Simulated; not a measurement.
## Group exchange: CH9N4Ta + CH6O4Si → TaN4H7 + C2H8O4Si

Gas-phase species: CH9N4Ta `C[N]=[Ta]([NH2])([NH2])[NH2]`, singlet; CH6O4Si `CO[Si](O)(O)O`, singlet; TaN4H7 `[NH]=[Ta]([NH2])([NH2])[NH2]`, singlet; C2H8O4Si `CCO[Si](O)(O)O`, singlet. The partners trade CH3 for H: N–CH3 and C–H bonds give way to N–H and C–CH3.

Shapes, held fixed at every level: PBE0-D4/def2-TZVP. Flexible molecules stand in one conformer, not always the lowest. Programs: an electronic-structure code. Electronic energies: no zero-point or thermal term.

Q: Estimate ΔE of this reaction.

A: The highest level, CCSD(T)/def2-TZVPP, gives ΔE = -38.6 kJ/mol; the levels span -43.5 to -32.9. The column of differences is taken from that level and isn't an error. No measured value is set beside it here. For atoms past krypton def2 sets carry core potentials with scalar relativity. Outer-core shells of Ta are correlated, in sets that cover them unevenly.

```
               level                    kind  ΔE (kJ/mol)  less CCSD(T)/def2-TZVPP
       HF/def2-TZVPP            Hartree–Fock        -41.0                     -2.4
r2SCAN-D4/def2-TZVPP                meta-GGA        -38.5                     +0.1
 B3LYP-D4/def2-TZVPP           global hybrid        -36.2                     +2.4
  wB97M-V/def2-TZVPP  range-separated hybrid        -43.5                     -4.9
  wB97X-V/def2-TZVPP  range-separated hybrid        -41.3                     -2.7
      MP2/def2-TZVPP     perturbation theory        -32.9                     +5.7
     CCSD/def2-TZVPP   coupled cluster or CI        -39.8                     -1.2
  CCSD(T)/def2-TZVPP   coupled cluster or CI        -38.6                      0.0
```

Run times: 22 timed runs behind this (inputs of 12 to 15 atoms) took 3.5 s to 6 min of wall time each (median 8.5 s), on 2 to 4 threads of AMD EPYC 7R13 or Arm Neoverse V2, plus one NVIDIA H100 GPU for 16 of the runs. The hosts and some GPUs were shared with other jobs. The program was a development build.
